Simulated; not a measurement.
Rg8+, configuration [Xe] 4f14 5d10 5f14 6s1 6p6 6d4 (not the ground configuration).

Method: scalar-relativistic Kohn-Sham, PBEsol, spin-polarised, spherical densities, finite nucleus; open shells are filled with parallel spins first (spin-orbit coupling, left out, can overturn this in heavy ions); Fermi nuclear charge, rms radius 6.05 fm (estimated from 0.836 A^(1/3) + 0.57 fm); computed with a radial shooting solver on a logarithmic mesh with Libxc functionals.

Energy parts (Ry):
| part | energy |
|---|---|
| total | -91501.8099 |
| kinetic | 120115.3128 |
| electron-nucleus | -242116.7293 |
| Hartree | 31812.6525 |
| exchange-correlation | -1313.0460 |

Orbitals (lengths in bohr, moments of r in powers of bohr; <r^-3> diverges for s and p1/2):
[
 {"orbital": "1s up", "occ.": "1", "eigenvalue (Ry)": "-13784.27", "<r^-3>": "-"},
 {"orbital": "1s down", "occ.": "1", "eigenvalue (Ry)": "-13784.25", "<r^-3>": "-"},
 {"orbital": "2s up", "occ.": "1", "eigenvalue (Ry)": "-2800.097", "<r^-3>": "-"},
 {"orbital": "2s down", "occ.": "1", "eigenvalue (Ry)": "-2800.074", "<r^-3>": "-"},
 {"orbital": "2p up", "occ.": "3", "eigenvalue (Ry)": "-2120.494", "<r^-3>": "111100"},
 {"orbital": "2p down", "occ.": "3", "eigenvalue (Ry)": "-2120.472", "<r^-3>": "111100"},
 {"orbital": "3s up", "occ.": "1", "eigenvalue (Ry)": "-754.5068", "<r^-3>": "-"},
 {"orbital": "3s down", "occ.": "1", "eigenvalue (Ry)": "-754.4929", "<r^-3>": "-"},
 {"orbital": "3p up", "occ.": "3", "eigenvalue (Ry)": "-572.9481", "<r^-3>": "29120"},
 {"orbital": "3p down", "occ.": "3", "eigenvalue (Ry)": "-572.9343", "<r^-3>": "29120"},
 {"orbital": "3d up", "occ.": "5", "eigenvalue (Ry)": "-460.3930", "<r^-3>": "2592"},
 {"orbital": "3d down", "occ.": "5", "eigenvalue (Ry)": "-460.3744", "<r^-3>": "2592"},
 {"orbital": "4s up", "occ.": "1", "eigenvalue (Ry)": "-220.1685", "<r^-3>": "-"},
 {"orbital": "4s down", "occ.": "1", "eigenvalue (Ry)": "-220.1453", "<r^-3>": "-"},
 {"orbital": "4p up", "occ.": "3", "eigenvalue (Ry)": "-161.3927", "<r^-3>": "8419"},
 {"orbital": "4p down", "occ.": "3", "eigenvalue (Ry)": "-161.3695", "<r^-3>": "8419"},
 {"orbital": "4d up", "occ.": "5", "eigenvalue (Ry)": "-118.5641", "<r^-3>": "705.6"},
 {"orbital": "4d down", "occ.": "5", "eigenvalue (Ry)": "-118.5377", "<r^-3>": "705.7"},
 {"orbital": "4f up", "occ.": "7", "eigenvalue (Ry)": "-78.47736", "<r^-3>": "165.5"},
 {"orbital": "4f down", "occ.": "7", "eigenvalue (Ry)": "-78.45226", "<r^-3>": "165.5"},
 {"orbital": "5s up", "occ.": "1", "eigenvalue (Ry)": "-62.68328", "<r^-3>": "-"},
 {"orbital": "5s down", "occ.": "1", "eigenvalue (Ry)": "-62.63540", "<r^-3>": "-"},
 {"orbital": "5p up", "occ.": "3", "eigenvalue (Ry)": "-43.15015", "<r^-3>": "2392"},
 {"orbital": "5p down", "occ.": "3", "eigenvalue (Ry)": "-43.10277", "<r^-3>": "2392"},
 {"orbital": "5d up", "occ.": "5", "eigenvalue (Ry)": "-27.62032", "<r^-3>": "176.4"},
 {"orbital": "5d down", "occ.": "5", "eigenvalue (Ry)": "-27.56176", "<r^-3>": "176.8"},
 {"orbital": "5f up", "occ.": "7", "eigenvalue (Ry)": "-13.36970", "<r^-3>": "29.88"},
 {"orbital": "5f down", "occ.": "7", "eigenvalue (Ry)": "-13.27054", "<r^-3>": "30.23"},
 {"orbital": "6s up", "occ.": "1", "eigenvalue (Ry)": "-17.87964", "<r^-3>": "-"},
 {"orbital": "6s down", "occ.": "0", "eigenvalue (Ry)": "-17.68429", "<r^-3>": "-"},
 {"orbital": "6p up", "occ.": "3", "eigenvalue (Ry)": "-12.49277", "<r^-3>": "514.2"},
 {"orbital": "6p down", "occ.": "3", "eigenvalue (Ry)": "-12.21680", "<r^-3>": "524.9"},
 {"orbital": "6d up", "occ.": "4", "eigenvalue (Ry)": "-8.15113", "<r^-3>": "30.19"},
 {"orbital": "6d down", "occ.": "0", "eigenvalue (Ry)": "-7.83854", "<r^-3>": "30.27"}
]

The highest occupied level is 6d up at -110.90 eV. The configuration is held as typed, so some empty levels lie below it. Spin moment in Bohr magnetons: 5. The density falls to 0.001 e/bohr^3 at r = 2.83 bohr. The electron density at the nucleus is 3.689e+07 e/bohr^3 (large components only). Summed over all electrons, <r^2> = 36.23 bohr^2, which gives a Langevin (diamagnetic) susceptibility term of -28.7 x 10^-6 cm^3/mol.

Run time: the calculation behind this took 0.34 s (wall time) on one thread (processor not recorded).
